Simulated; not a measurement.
Compare A (`CCB(Cl)Cl`) with its isomer B (`BC(C)(Cl)Cl`).

Computed with an electronic-structure code on PBE0-D4/def2-TZVP structures; ΔE is electronic, products minus reactants. CCSD(T)/CBS adds triple-zeta CCSD(T) − MP2 to the extrapolated MP2 energy (def2 sets, frozen cores). This one scheme is used for every species. Functionals use def2-TZVPP. B3LYP here is the variant with VWN-RPA as its local correlation; programs differ in this. One conformer a species, not always the lowest. Close contacts that the SMILES don't draw, and that count in the energies: Cl···B 2.11 Å in `BC(C)(Cl)Cl`.

A:

Z-matrix (Å, degrees):
```
C
C 1 1.521
H 1 1.092 2 111.1
H 1 1.092 2 111.3 3 -120.2
H 1 1.092 2 111.3 3 120.2
B 2 1.557 1 117.6 3 -180.0
H 2 1.099 1 110.8 3 57.2
H 2 1.099 1 110.9 3 -57.1
Cl 6 1.753 2 119.9 1 179.9
Cl 6 1.749 2 122.6 1 -0.2
```

B:

Z-matrix (Å, degrees):
```
B
Cl 1 2.109
C 1 1.558 2 60.1
H 1 1.194 2 106.8 3 -112.2
H 1 1.190 2 107.9 3 114.1
C 3 1.495 1 123.8 2 -103.4
Cl 3 1.748 1 118.9 2 104.5
H 6 1.090 3 110.0 1 30.4
H 6 1.093 3 107.7 1 -87.9
H 6 1.091 3 112.0 1 153.1
```

(1) Which isomer does CCSD(T)/CBS put lower? Give the gap. (An estimate is asked.)

(2) Give E(B) − E(A) in kJ/mol with LDA (SPW92), r2SCAN-D4, B3LYP-D4, CCSD(T)/def2-TZVPP, ωB97M-V, CCSD(T)/def2-SVP, HF/def2-TZVPP. (An estimate is asked.)

(3) Does the order hold for the free energy at 298.15 K (harmonic terms from PBE0-D4)? (An estimate is asked.)

Largest T1 diagnostic: 0.011.

## Answers

(1) The calculation gave: A, by 299.8 kJ/mol.

(2) The program gave: LDA (SPW92) 284.7, r2SCAN-D4 299.0, B3LYP-D4 297.7, CCSD(T)/def2-TZVPP 302.1, ωB97M-V 300.7, CCSD(T)/def2-SVP 326.2, HF/def2-TZVPP 329.0. None reverses the order clearly.

(3) Computed: Yes: G(B) − G(A) = +293.9 kJ/mol, for one conformer each. Modes under 60 cm⁻¹, often nearly free rotors, make the harmonic entropy too high.

At CCSD(T), def2-SVP lies +26.4 kJ/mol from the extrapolated value and def2-TZVPP +2.3 kJ/mol. From BLYP to BHLYP (50 % exact exchange), in def2-TZVPP and without D4, E(B) − E(A) moves by +22.9 kJ/mol.

Wall times of runs on species here (10 atoms): PBE0-D4/def2-TZVPP single point (2 runs), 3.2 to 3.3 s each; B3LYP-D4/def2-TZVPP single point (2 runs), 4.8 to 5 s each; r2SCAN-D4/def2-TZVPP single point (2 runs), 4.7 to 5.5 s each; wB97M-V/def2-TZVPP single point (2 runs), 12 s each; PBE0-D4/def2-TZVP relaxation (2 runs), 32 to 34 s each; PBE0-D4/def2-TZVP vibrational analysis (2 runs), 2.4 min each. They ran on 4 threads of Arm Neoverse V1. The hosts were shared, so the times are rough. The program was a development build.
